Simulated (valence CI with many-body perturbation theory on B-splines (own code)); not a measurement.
# Forbidden lines of Fl IX

Computed by relativistic CI+MBPT: six valence electrons over a frozen Dirac-Fock core [Rn] 5f14, a basis of 7 s, 7 p, 8 d, 6 f, 4 g, 1 h functions for each j, with the one-electron correlation potential Σ1, the two-electron term Σ2, the three-electron term Σ3, Breit, model QED; selected CI, second order for the rest, scaled by the run's own slope (own B-spline code, finite nucleus).

No measured spectrum was set against this ion. As an estimate, terms of the open shell hold to 2 to 4 % of their energy, and close levels can change places; different configurations can be misplaced against each other by 1,000 to 8,000 cm⁻¹. Among the levels kept, up to 820 cm⁻¹ of a level comes from second order outside the variational space, and about a tenth of that is noise between levels of different J, which matters for small intervals. Only levels of the ground parity were solved; by the run's estimate the other parity begins above the list, which can be wrong where configurations are misplaced. The start configuration was taken from a lighter ion of the sequence.

Lines 51 to 96 of 96 in falling wavelength, among levels below 103500 cm⁻¹, chosen from the decays that carry over 1 % of a level's rate. Wavelengths and rates use the calculated energies, so an error of 2000 cm⁻¹ moves a line at 2158 Å by 4.3 % and its rate by three times that or more. Electric multipoles are in the length gauge, E1 and E2 with the static RPA response of the core. Weak lines are less certain than strong ones. Lines between different terms over intervals too small for the method are left out, as are lines whose strength nearly cancels. The highest levels of a list are the least certain.

Levels are named by their leading jj configuration (3d3/2^4 stands for four electrons in 3d with j = 3/2), which in mixed levels can hold well under half, so a name can repeat and another be missing. Letters in brackets count levels of one name in rising energy.

```csv
λ vac (Å),Upper,Lower,Type,A (s⁻¹),Branch %
2158,(6d3/2^2 6d5/2^4) J=6,(6d3/2^3 6d5/2^3) J=6,M1,6.64e+02,68.3
2150,(6d3/2^3 6d5/2^3) J=5,(6d3/2^4 6d5/2^2) J=4,M1,2.80e+02,96.6
2150,(6d3/2^3 6d5/2^3) J=5,(6d3/2^4 6d5/2^2) J=4,E2,4.37e+00,1.5
2150,(6d3/2^2 6d5/2^4) J=4 [b],(6d3/2^3 6d5/2^3) J=3 [b],M1,2.35e+02,17.8
2127,(6d3/2^2 6d5/2^4) J=4 [a],(6d3/2^3 6d5/2^3) J=4 [a],M1,2.15e+03,79.9
2079,(6d3/2^2 6d5/2^4) J=6,(6d3/2^3 6d5/2^3) J=5,M1,2.98e+02,30.7
2075,(6d3/2^4 6d5/2 7s) J=3,(6d3/2^3 6d5/2^3) J=3 [a],M1,4.44e+01,6.4
2071,(6d3/2^3 6d5/2^3) J=6,(6d3/2^4 6d5/2^2) J=4,E2,2.01e-01,85.4
2066,(6d3/2^2 6d5/2^4) J=2 [b],(6d3/2^3 6d5/2^3) J=2 [a],M1,5.25e+02,32.6
2066,(6d3/2^2 6d5/2^4) J=3 [a],(6d3/2^3 6d5/2^3) J=4 [a],M1,7.83e+02,35.8
2054,(6d3/2^2 6d5/2^4) J=2 [b],(6d3/2^3 6d5/2^3) J=3 [b],M1,3.61e+02,22.4
1975,(6d3/2^2 6d5/2^4) J=4 [a],(6d3/2^3 6d5/2^3) J=3 [a],M1,4.22e+01,1.6
1949,(6d3/2^2 6d5/2^4) J=5,(6d3/2^3 6d5/2^3) J=4 [a],M1,7.37e+01,5.3
1947,(6d3/2^3 6d5/2^3) J=3 [b],(6d3/2^4 6d5/2^2) J=4,M1,5.94e+02,82.8
1947,(6d3/2^2 6d5/2^4) J=4 [b],(6d3/2^3 6d5/2^3) J=5,M1,8.85e+02,66.9
1922,(6d3/2^2 6d5/2^4) J=3 [a],(6d3/2^3 6d5/2^3) J=3 [a],M1,9.41e+02,43.0
1881,(6d3/2^3 6d5/2^3) J=0,(6d3/2^4 6d5/2^2) J=2,E2,5.67e+01,43.3
1849,(6d3/2^2 6d5/2^4) J=3 [b],(6d3/2^3 6d5/2^3) J=4 [a],M1,1.54e+02,10.2
1816,(6d3/2^3 6d5/2^3) J=2 [b],(6d3/2^4 6d5/2^2) J=2,M1,1.89e+02,55.0
1816,(6d3/2^3 6d5/2^3) J=2 [b],(6d3/2^4 6d5/2^2) J=2,E2,7.40e+00,2.2
1800,(6d3/2^3 6d5/2^3) J=1 [b],(6d3/2^4 6d5/2^2) J=2,M1,7.34e+01,11.5
1800,(6d3/2^3 6d5/2^3) J=1 [b],(6d3/2^4 6d5/2^2) J=2,E2,1.35e+01,2.1
1779,(6d3/2^2 6d5/2^4) J=1,(6d3/2^3 6d5/2^3) J=1 [a],M1,7.66e+02,39.8
1733,(6d3/2^2 6d5/2^4) J=3 [b],(6d3/2^3 6d5/2^3) J=3 [a],M1,4.67e+01,3.1
1703,(6d3/2^3 6d5/2^3) J=4 [b],(6d3/2^4 6d5/2^2) J=2,E2,3.22e+00,3.3
1667,(6d3/2^3 6d5/2^3) J=3 [c],(6d3/2^4 6d5/2^2) J=2,M1,1.94e+02,39.4
1599,(6d3/2^4 6d5/2 7s) J=2,(6d3/2^3 6d5/2^3) J=3 [a],M1,4.77e+01,2.2
1576,(6d3/2^2 6d5/2^4) J=4 [b],(6d3/2^3 6d5/2^3) J=3 [a],M1,9.17e+01,6.9
1530,(6d3/2^3 6d5/2^3) J=4 [b],(6d3/2^4 6d5/2^2) J=4,M1,3.61e+01,37.2
1530,(6d3/2^3 6d5/2^3) J=4 [b],(6d3/2^4 6d5/2^2) J=4,E2,1.20e+01,12.4
1523,(6d3/2^2 6d5/2^4) J=2 [b],(6d3/2^3 6d5/2^3) J=3 [a],M1,2.68e+02,16.7
1502,(6d3/2^3 6d5/2^3) J=3 [c],(6d3/2^4 6d5/2^2) J=4,M1,2.73e+02,55.5
1407,(6d3/2^2 6d5/2^4) J=2 [a],(6d3/2^4 6d5/2^2) J=2,M1,4.59e+01,1.5
1316,(6d3/2^4 6d5/2 7s) J=3,(6d3/2^4 6d5/2^2) J=2,E2,4.49e+01,6.5
1316,(6d3/2^4 6d5/2 7s) J=3,(6d3/2^4 6d5/2^2) J=2,M1,3.71e+01,5.4
1314,(6d3/2^4 6d5/2 7s) J=2,(6d3/2^4 6d5/2^2) J=0,E2,7.32e+01,3.4
1263,(6d3/2^2 6d5/2^4) J=2 [b],(6d3/2^4 6d5/2^2) J=0,E2,1.87e+01,1.2
1211,(6d3/2^4 6d5/2 7s) J=3,(6d3/2^4 6d5/2^2) J=4,E2,4.14e+02,60.0
1176,(6d3/2^2 6d5/2^4) J=4 [a],(6d3/2^4 6d5/2^2) J=4,M1,4.10e+01,1.5
1157,(6d3/2^2 6d5/2^4) J=3 [a],(6d3/2^4 6d5/2^2) J=4,E2,4.89e+01,2.2
1107,(6d3/2^4 6d5/2 7s) J=2,(6d3/2^4 6d5/2^2) J=2,E2,5.14e+02,24.2
1096,(6d3/2^2 6d5/2^4) J=4 [b],(6d3/2^4 6d5/2^2) J=2,E2,1.82e+01,1.4
1086,(6d3/2^2 6d5/2^4) J=3 [b],(6d3/2^4 6d5/2^2) J=4,E2,1.95e+01,1.3
1071,(6d3/2^2 6d5/2^4) J=2 [b],(6d3/2^4 6d5/2^2) J=2,E2,9.70e+01,6.0
1032,(6d3/2^4 6d5/2 7s) J=2,(6d3/2^4 6d5/2^2) J=4,E2,1.17e+03,55.1
999.6,(6d3/2^2 6d5/2^4) J=2 [b],(6d3/2^4 6d5/2^2) J=4,E2,1.76e+02,10.9
```

Timing: the run behind this took 38 min (wall time) on one thread of Intel Xeon at 2.3 GHz. The host was shared with other jobs.
